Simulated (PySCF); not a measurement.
Isomers of C9H7N.

All values: CAM-B3LYP/def2-SVPD (PySCF) at PBE0-D3(BJ)/def2-SVP geometries, gas phase, one conformer each. Core orbitals are frozen in the response; Δα² is half the sum of the squared differences of the principal polarisabilities.

Task: Rank by dipole moment, highest first.
A. `[N:1]#[C:2]/[CH:3]=[CH:4]\[c:5]1[cH:6][cH:7][cH:8][cH:9][cH:10]1` with C3–C4–C5–C6 2° (phenylvinylnitrile)
B. `N#Cc1ccc2c(c1)CC2`
C. `c1ccc2ncccc2c1`
D. `[CH:1]#[C:2][C:3]#[C:4][CH2:5][n:6]1[cH:7][cH:8][cH:9][cH:10]1` with C4–C5–N6–C7 86°
E. `[CH2:1]=[CH:2][c:3]1[cH:4][cH:5][cH:6][cH:7][c:8]1[C:9]#[N:10]` with C1–C2–C3–C4 11°

Result: B (5.51 D), E (4.59 D), A (4.29 D), C (2.12 D), D (1.60 D).

Task: Rank by HOMO energy, highest first.
A. `C1=CC=C2N=CC=CC2=C1`
B. `N#Cc1ccc2c(CC2)c1`
C. `[N:1]#[C:2]/[CH:3]=[CH:4]\[c:5]1[cH:6][cH:7][cH:8][cH:9][cH:10]1` with C3–C4–C5–C6 2°
D. `[CH:1]#[C:2][C:3]#[C:4][CH2:5][n:6]1[cH:7][cH:8][cH:9][cH:10]1` with C4–C5–N6–C7 86°

Result: D (-7.52 eV), A (-7.98 eV), C (-8.27 eV), B (-8.60 eV).

Task: Rank by polarisability anisotropy Δα, highest first.
A. `[CH:1]#[C:2][C:3]#[C:4][CH2:5][n:6]1[cH:7][cH:8][cH:9][cH:10]1` with C4–C5–N6–C7 86°
B. `[N:1]#[C:2]/[CH:3]=[CH:4]/[c:5]1[cH:6][cH:7][cH:8][cH:9][cH:10]1` with C3–C4–C5–C6 0° (phenylvinylnitrile)
C. `c1cccc2ncccc21`
D. `[N:1]#[C:2]/[CH:3]=[CH:4]\[c:5]1[cH:6][cH:7][cH:8][cH:9][cH:10]1` with C3–C4–C5–C6 2° (phenylvinylnitrile)
E. `[CH2:1]=[CH:2][c:3]1[cH:4][cH:5][cH:6][cH:7][c:8]1[C:9]#[N:10]` with C1–C2–C3–C4 11°

Result: B (17.45 Å³), D (13.49 Å³), C (12.93 Å³), E (11.62 Å³), A (11.16 Å³).

All values together:

| SMILES | μ (D) | HOMO (eV) | LUMO (eV) | α (Å³) | Δα (Å³) | ΔSCF removal energy (eV) |
| --- | --- | --- | --- | --- | --- | --- |
| N#Cc1ccc2c(c1)CC2 | 5.51 | -8.60 | -0.41 | 15.84 | 11.54 | 9.21 |
| C#CC#CCn1cccc1 | 1.60 | -7.52 | 0.11 | 17.14 | 11.16 | – |
| N#C/C=C/c1ccccc1 | 5.48 | -8.30 | -1.26 | 17.72 | 17.45 | 8.88 |
| C=Cc1ccccc1C#N | 4.59 | -8.33 | -0.87 | 16.72 | 11.62 | 8.94 |
| c1ccc2ncccc2c1 | 2.12 | -7.98 | -0.62 | 16.42 | 12.93 | 8.63 |
| N#C/C=C\c1ccccc1 | 4.29 | -8.27 | -1.18 | 16.95 | 13.49 | 8.87 |

Conformers: `[CH:1]#[C:2][C:3]#[C:4][CH2:5][n:6]1[cH:7][cH:8][cH:9][cH:10]1` with C4–C5–N6–C7 86°; `[N:1]#[C:2]/[CH:3]=[CH:4]/[c:5]1[cH:6][cH:7][cH:8][cH:9][cH:10]1` with C3–C4–C5–C6 0°; `[CH2:1]=[CH:2][c:3]1[cH:4][cH:5][cH:6][cH:7][c:8]1[C:9]#[N:10]` with C1–C2–C3–C4 11°; `[N:1]#[C:2]/[CH:3]=[CH:4]\[c:5]1[cH:6][cH:7][cH:8][cH:9][cH:10]1` with C3–C4–C5–C6 2°.

A dash marks a removal energy that wasn't run or isn't settled.

Task: By how much does the ΔSCF value exceed −ε(HOMO) over the species that have both?

Result: By 0.58 to 0.65 eV, 0.61 eV on average, over 5 species.

Timing: 6 timed runs behind this (TDDFT CAM-B3LYP/def2-SVPD; inputs of 17 atoms) took 55 s to 7.5 min of wall time each (median 6 min), on one thread (processor not recorded).
